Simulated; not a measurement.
Values are calculated unless marked as measured or tabulated.
Species: the cerium ion Ce4+. Configuration: [Xe]. Level of theory: scalar-relativistic Kohn-Sham, TASK exchange with Perdew-Wang LDA correlation, spin-polarised, spherical densities, finite nucleus; meta-GGA in the generalised Kohn-Sham scheme; Fermi nuclear charge, rms radius 4.8771 fm (a radial shooting solver on a logarithmic mesh with Libxc functionals).

Local quantities along the radius. ELF = 1/(1 + alpha^2) is the electron localisation function; alpha = (tau - tau_W)/tau_unif compares the Pauli kinetic energy density with that of the uniform gas (summed over spins); s = |grad rho|/(2 (3 pi^2)^(1/3) rho^(4/3)) is the reduced gradient. tau is taken from the large components.

| r (bohr) | ELF | alpha | s |
|---|---|---|---|
| 0.001145 | 0.999 | 0.02398 | 0.7604 |
| 0.001502 | 0.999 | 0.02459 | 0.6758 |
| 0.001988 | 0.999 | 0.02596 | 0.6127 |
| 0.002609 | 0.999 | 0.02831 | 0.5704 |
| 0.003453 | 0.999 | 0.03229 | 0.5437 |
| 0.004532 | 0.999 | 0.03863 | 0.5324 |
| 0.005996 | 0.998 | 0.04960 | 0.5353 |
| 0.007871 | 0.995 | 0.06846 | 0.5530 |
| 0.01041 | 0.989 | 0.1056 | 0.5877 |
| 0.01367 | 0.968 | 0.1809 | 0.6380 |
| 0.01809 | 0.887 | 0.3567 | 0.6980 |
| 0.02374 | 0.650 | 0.7341 | 0.7232 |
| 0.03141 | 0.368 | 1.310 | 0.6143 |
| 0.04123 | 0.351 | 1.359 | 0.3841 |
| 0.05455 | 0.581 | 0.8487 | 0.2808 |
| 0.0716 | 0.742 | 0.5892 | 0.3555 |
| 0.09474 | 0.654 | 0.7278 | 0.4822 |
| 0.1244 | 0.370 | 1.305 | 0.4530 |
| 0.1645 | 0.430 | 1.151 | 0.2302 |
| 0.216 | 0.717 | 0.6281 | 0.2920 |
| 0.2858 | 0.695 | 0.6623 | 0.5546 |
| 0.3751 | 0.236 | 1.797 | 0.6197 |
| 0.4963 | 0.457 | 1.089 | 0.1720 |
| 0.6514 | 0.767 | 0.5518 | 0.3773 |
| 0.8619 | 0.520 | 0.9615 | 0.6874 |
| 1.131 | 0.275 | 1.623 | 0.5792 |
| 1.497 | 0.708 | 0.6420 | 0.5374 |
| 1.965 | 0.825 | 0.4604 | 1.043 |
| 2.6 | 0.539 | 0.9248 | 2.450 |
| 3.412 | 0.058 | 4.021 | 7.063 |
| 4.515 | 0.001 | 38.86 | 29.58 |

On this mesh the ELF has minima near r = 0.036, 0.14, 0.43, 1.1 bohr, which separate the shells, and maxima near 0.072 (0.74), 0.25 (0.76), 0.65 (0.77), 2.0 (0.83).

Cost: the calculation behind this took 0.33 s of wall time on one thread (processor not recorded).
